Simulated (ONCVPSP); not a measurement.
## What one change does to a pseudopotential (Np (Z = 93), ONCV)

| Item | Value |
| --- | --- |
| Element | Np |
| Generator | ONCVPSP 4.0.1 |
| Type | optimised norm-conserving Vanderbilt (ONCV) |
| Functional | BLYP |
| Relativity | scalar-relativistic |
| Frozen core | [Xe] 4f14 5d10 |
| Valence charge | 15 |
| Reference configuration | 5f3.5 6s2 6p6 6d1.5 7s2 |
| Partial waves | 6s+7s: rc 1.95 bohr, ncon 3, nbas 7, qcut 5 1/bohr, 2 projectors; 6p: rc 2.50 bohr, ncon 5, nbas 10, qcut 6 1/bohr, 2 projectors, debl 1 Ha; 6d: rc 3.10 bohr, ncon 4, nbas 9, qcut 6 1/bohr, 2 projectors, debl 2.1 Ha; 5f: rc 1.80 bohr, ncon 4, nbas 9, qcut 9.6 1/bohr, 2 projectors, debl 3.2 Ha |
| Local potential | polynomial inside 1.70 bohr (lpopt 5, dvloc0 -1 Ha) |
| Core correction | none |

Change: s: qcut 3.6.

Cutoffs: the cutoffs (Ha) at which the residual kinetic energy of the hardest occupied pseudo-wave falls to 1 and 0.1 mHa per electron; they do not see the model core or the augmentation charge, which bear on the density cutoff. Errors are all-electron minus pseudo energies relative to the spin-unpolarised reference configuration.

Question: Predict the effect on cutoff, ghosts and configuration errors.

Answer: The potential gets harder (36 Ha and 40 Ha → 36 Ha and 54 Ha); of the 4 tests that both files solve, the error grows in 1 and shrinks in 3 by more than 15 % and 0.3 meV (median size 19.1 → 14.0 meV); neither file shows a bound ghost.

| quantity | base | changed |
| --- | --- | --- |
| cutoff, loose | 36 Ha | 36 Ha |
| cutoff, tight | 40 Ha | 54 Ha |
| loose cutoff by channel | s 11 Ha, p 12 Ha, d 5.1 Ha, f 36 Ha | s 31 Ha, p 12 Ha, d 5.1 Ha, f 36 Ha |
| bound ghosts | none | none |
| GHOST(+) flags under 300 eV | s at 33.5 eV, p at 112.8 eV | s at 30.5 eV, p at 112.8 eV |
| error for 5f4 6s2 6p6 6d1 7s2, meV [ΔE -1.28 eV] | -20 | -16 |
| error for 5f4 6s2 6p6 6d1 7s1, meV [ΔE 5.46 eV] | -19 | -12 |
| error for 5f4 6s2 6p6 6d1 7s0, meV [ΔE 17.79 eV] | -19 | -5.4 |
| error for 5f3 6s2 6p6 6d1 7s2, meV [ΔE 8.07 eV] | +43 | +50 |
| s: phases at 1.97 bohr within 0.05 rad from the reference energy up to (Ha; the scan ends near 5) | 1.1 | 0.9 |
| p: phases at 2.54 bohr within 0.05 rad from the reference energy up to (Ha; the scan ends near 5) | 3.8 | 3.8 |
| d: phases at 3.15 bohr within 0.05 rad from the reference energy up to (Ha; the scan ends near 5) | 3.9 | 3.9 |
| f: phases at 1.83 bohr within 0.05 rad from the reference energy up to (Ha; the scan ends near 5) | to the end of the scan | to the end of the scan |

The phases are scanned on a grid, which can step over a narrow ghost, so a range of agreement may be shorter than given.

Of two timed runs behind this, the shorter took 7.2 s of wall time and the longer 7.7 s, on one thread (processor not recorded).
